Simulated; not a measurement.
Reactions of C3H7NOSi, SMILES `C#COC(N)[SiH3]`.

Program: an electronic-structure code. Geometries: PBE0-D4/def2-TZVP. ΔE: electronic, gas phase. CCSD(T)/CBS adds triple-zeta CCSD(T) − MP2 to the extrapolated MP2 energy (def2 sets, frozen cores). This one scheme is used for every species, atoms too. For atomizations the MP2-based limit and the directly extrapolated one differ by several kJ/mol either way, and by 10 to 25 for some Ge, Se and Sn compounds, so smaller differences from it don't rank the levels. DFT in def2-TZVPP. No spin–orbit coupling; open shells (•) take unrestricted orbitals. Spin–orbit coupling would lower the free atoms: a little for C, O, Si. Bonds to As are less sure, by a few kJ/mol each and by 10 to 20 or more in all where they break to atoms, as the def2 sets lack core-valence functions. Scalar relativity is left out up to krypton. One conformer a species, not always the lowest.

```json
{"reaction": "`C#COC(N)[SiH3]` + `[AsH3]` → `NC([SiH3])[AsH2]` + `C#CO`", "CCSD(T)/CBS(def2) (kcal/mol)": "-5.4"}
{"reaction": "`C#COC(N)[SiH3]` + H–F → `NC(F)[SiH3]` + `C#CO`", "CCSD(T)/CBS(def2) (kcal/mol)": "?"}
{"reaction": "`C#COC(N)[SiH3]` → `C[SiH2]C1N=CO1`", "CCSD(T)/CBS(def2) (kcal/mol)": "-35.1"}
{"reaction": "`C#COC(N)[SiH3]` → `C=C1O[Si]1(C)N`", "CCSD(T)/CBS(def2) (kcal/mol)": "?"}
{"reaction": "`C#COC(N)[SiH3]` → 3 C• + 7 H• + N• + O• + Si•", "CCSD(T)/CBS(def2) (kcal/mol)": "1162.2"}
{"reaction": "`C#COC(N)[SiH3]` → `C=C1O[SiH2]C1N`", "CCSD(T)/CBS(def2) (kcal/mol)": "-58.3"}
{"reaction": "`C#COC(N)[SiH3]` → `COC1=N[SiH]1C`", "CCSD(T)/CBS(def2) (kcal/mol)": "?"}
{"reaction": "`C#COC(N)[SiH3]` + H₂ → `C#COC[SiH3]` + NH₃", "CCSD(T)/CBS(def2) (kcal/mol)": "-14.6"}
{"reaction": "`C#COC(N)[SiH3]` → `C=CN([SiH3])C=O`", "CCSD(T)/CBS(def2) (kcal/mol)": "-65.9"}
{"reaction": "`C#COC(N)[SiH3]` → `C=N/C([SiH3])=C\\O`", "CCSD(T)/CBS(def2) (kcal/mol)": "-29.4"}
```

(1) Fill in the missing values. (Estimate.)

Largest T1 diagnostic: 0.015, for `C=CN([SiH3])C=O`.

Answers

(1) The program gave: `C#COC(N)[SiH3]` + H–F → `NC(F)[SiH3]` + `C#CO`: +2.8 kcal/mol; `C#COC(N)[SiH3]` → `C=C1O[Si]1(C)N`: -83.8 kcal/mol; `C#COC(N)[SiH3]` → `COC1=N[SiH]1C`: -42.8 kcal/mol.

Wall-clock times of runs on species here (2 to 13 atoms): PBE0-D4/def2-TZVPP single point (15 runs), 0.05 to 6.5 s each; PBE0-D4/def2-TZVP relaxation (15 runs), 0.15 to 78 s each; PBE0-D4/def2-TZVP vibrational analysis (10 runs), 0.15 s to 9.8 min each; CCSD(T)/def2-TZVPP single point (15 runs), 0.1 s to 25 min each. They ran on 2 to 4 threads of various AMD EPYC, Arm Neoverse and Intel Xeon processors (where recorded). Some hosts were shared, so the times are rough. The program was a development build.
